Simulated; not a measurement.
Ionisation ladder of promethium, from Pm I to Pm XXII. Each ion is in the ground configuration listed by NIST, and IE = E(next ion) - E(this ion). All-electron calculation, non-relativistic Kohn-Sham, TPSS, spin-polarised, spherical densities, point nucleus; open shells are filled with parallel spins first (spin-orbit coupling, left out, can overturn this in heavy ions); meta-GGA in the generalised Kohn-Sham scheme; relativity is left out, which matters for an element this heavy. Program: a radial shooting solver on a logarithmic mesh with Libxc functionals.

| species | configuration | E (hartree) | IE, Delta-SCF (eV) | -e(HOMO) (eV) | HOMO | <r> HOMO (bohr) | IE, NIST (eV) | kind | error (eV) |
|---|---|---|---|---|---|---|---|---|---|
| Pm I | [Xe] 4f5 6s2 | -9657.9116 | 5.156 | 3.253 | 6s down | 4.75 | 5.582 | exp. | -0.426 |
| Pm II | [Xe] 4f5 6s1 | -9657.7221 | 10.300 | 8.072 | 6s up | 4.16 | 10.94 | semi-emp. | -0.638 |
| Pm III | [Xe] 4f5 | -9657.3436 | 27.523 | 19.040 | 4f up | 0.960 | 22.4 | semi-emp. | +5.083 |
| Pm IV | [Xe] 4f4 | -9656.3321 | 46.139 | 36.442 | 4f up | 0.888 | 41.2 | semi-emp. | +4.969 |
| Pm V | [Xe] 4f3 | -9654.6365 | 69.089 | 56.192 | 4f up | 0.836 | - |  | - |
| Pm VI | [Kr] 4d10 4f3 5s2 5p5 | -9652.0976 | 82.258 | 71.998 | 4f up | 0.825 | 85 | theory | -2.742 |
| Pm VII | [Kr] 4d10 4f3 5s2 5p4 | -9649.0746 | 95.491 | 88.486 | 4f up | 0.815 | 101 | theory | -5.509 |
| Pm VIII | [Kr] 4d10 4f3 5s2 5p3 | -9645.5654 | 114.93 | 105.61 | 4f up | 0.805 | 116 | theory | -1.1 |
| Pm IX | [Kr] 4d10 4f3 5s2 5p2 | -9641.3417 | 129.63 | 122.26 | 5p up | 1.44 | 138 | theory | -8.4 |
| Pm X | [Kr] 4d10 4f3 5s2 5p1 | -9636.5778 | 144.37 | 137.01 | 5p up | 1.41 | 155 | theory | -10.6 |
| Pm XI | [Kr] 4d10 4f3 5s2 | -9631.2725 | 173.07 | 159.67 | 4f up | 0.767 | 174 | theory | -0.9 |
| Pm XII | [Kr] 4d10 4f2 5s2 | -9624.9124 | 200.84 | 186.72 | 4f up | 0.738 | 202 | theory | -1.2 |
| Pm XIII | [Kr] 4d10 4f1 5s2 | -9617.5317 | 229.97 | 211.36 | 5s down | 1.25 | 229 | theory | +1.0 |
| Pm XIV | [Kr] 4d10 5s2 | -9609.0804 | 241.67 | 233.30 | 5s | 1.22 | 248 | theory | -6.3 |
| Pm XV | [Kr] 4d10 5s1 | -9600.1993 | 260.99 | 252.46 | 5s up | 1.21 | 269 | theory | -8.0 |
| Pm XVI | [Kr] 4d10 | -9590.6081 | 435.12 | 418.60 | 4d | 0.642 | 430 | theory | +5.1 |
| Pm XVII | [Kr] 4d9 | -9574.6178 | 468.53 | 451.73 | 4d down | 0.634 | 462 | theory | +6.5 |
| Pm XVIII | [Kr] 4d8 | -9557.3996 | 502.48 | 485.42 | 4d down | 0.626 | 497 | theory | +5.5 |
| Pm XIX | [Kr] 4d7 | -9538.9339 | 536.90 | 519.62 | 4d down | 0.618 | 534 | theory | +2.9 |
| Pm XX | [Kr] 4d6 | -9519.2030 | 571.75 | 554.26 | 4d down | 0.611 | 569 | theory | +2.7 |
| Pm XXI | [Kr] 4d5 | -9498.1917 | 617.38 | 599.12 | 4d up | 0.602 | 609 | theory | +8.4 |
| Pm XXII | [Kr] 4d4 | -9475.5035 | 654.23 | 635.72 | 4d up | 0.595 | 651 | theory | +3.2 |

Reference values: NIST Atomic Spectra Database (exp. = measured, semi-emp. = semi-empirical, theory = theoretical value adopted there). Errors are taken from the NIST values before rounding. The ionisation energy per charge of the ion left behind rises most, in proportion, at Pm III ([Xe] 4f5), from 5.150 to 9.174 eV. Against the entries that are not theoretical the mean signed error is +5.3 % and the largest +22.7 %. Relativity is left out here, which matters for elements this heavy. Open shells are spherical and high-spin; term and fine-structure splittings are not resolved. No tabulated value is given for the 4+ ions of Nd, Pm and Eu to Yb, where it belongs to another shell than the one emptied here.

Time and hardware: 23 timed runs behind this needed 0.15 to 0.25 s of wall time each (median 0.2 s), on one thread (processor not recorded).
